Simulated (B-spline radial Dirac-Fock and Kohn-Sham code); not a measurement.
# Run log: Md⁶⁺

ΔSCF core binding energies without Breit or QED terms, calculated with a B-spline atomic structure program. Keys: rel is the Hamiltonian (dirac, or spin-free x2c and nr, where L3 and M5 stand for the whole 2p and 3d shells), method is hf or an exchange,correlation pair (spin-unpolarised, also for the hole states), nuc the nuclear model, radius_factor scales its radius, rmax is the box in bohr, h the logarithmic mesh step, order the B-spline order, points the quadrature points per cell, c_factor scales the speed of light, and damp, ndamp, maxit and tol steer the iteration. The run stops when the commutator error falls below 10·tol·max(1, Z/10), or the numerical noise floor, and the energy has settled to about 1e-8 Ha; the virial ratio is −V/T.

Input (task.json):

```json
{"items": [{"Z": 101, "q": 6, "cfg": [[1, 0, 2], [2, 0, 2], [2, 1, 6], [3, 0, 2], [3, 1, 6], [3, 2, 10], [4, 0, 2], [4, 1, 6], [4, 2, 10], [4, 3, 14], [5, 0, 2], [5, 1, 6], [5, 2, 10], [5, 3, 9], [6, 0, 2], [6, 1, 6]], "A": 258, "rrms": 5.8921, "do": "settings", "holes": ["K", "L3", "M5"],
  "settings": [{"rel": "dirac", "method": "lda,", "nuc": "fermi", "radius_factor": 1.0, "rmax": 45.0, "h": 0.3, "order": 8, "points": 10, "c_factor": 1.0, "maxit": 60, "damp": 0.5, "ndamp": 3, "tol": 1e-08}]}]}
```

Command: `python xray2_run.py task.json out`

Ground-state iterations:

```
iter   energy (Ha)        error
   1   -35742.84076671  4.66e+00
   2   -35761.12343251  1.09e+00
   3   -35773.93302326  2.69e-01
   4   -35774.57552491  7.63e-02
   5   -35774.63449743  3.79e-02
   6   -35774.64441037  5.84e-03
   7   -35774.64456203  3.08e-03
   8   -35774.64470474  1.95e-04
   9   -35774.64470523  2.87e-06
  10   -35774.64470523  6.44e-08
```

The ground state converged in 10 iterations, with total energy -35774.64471 Ha, virial ratio 1.77145 and highest orbital energy -86.99 eV. ΔSCF binding energies: K (1s) 146655.0 eV, L3 (2p3/2) 21466.2 eV, M5 (3d5/2) 4692.9 eV.
